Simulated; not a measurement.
Species: Br31+. Configuration: [He] 2s2 (the NIST ground configuration). All-electron calculation, Dirac Kohn-Sham, PBEsol, spin-unpolarised, spherical densities, point nucleus. Program: a radial shooting solver on a logarithmic mesh with Libxc functionals.

Normalised radial functions P(r) = r R(r) (large component), r in bohr:

r           2s1/2
0.001585   0.2355
0.002114   0.3052
0.00282    0.3930
0.003731   0.4982
0.004976   0.6284
0.006637   0.7798
0.008852   0.9461
0.01181    1.1120
0.01562    1.2456
0.02083    1.3086
0.02779    1.2304
0.03706    0.9337
0.04943    0.3580
0.06541   -0.4616
0.08724   -1.4346
0.1164    -2.2453
0.1552    -2.5347
0.207     -2.1343
0.2761    -1.2923
0.3653    -0.5380
0.4872    -0.1306

2s1/2: eigenvalue -3678.3 eV, 1 radial node at r = 0.0564 bohr, <r> = 0.175 bohr, 90 % of the charge inside 0.268 bohr.

The calculation behind this took 0.04 s (wall time) on one thread (processor not recorded).
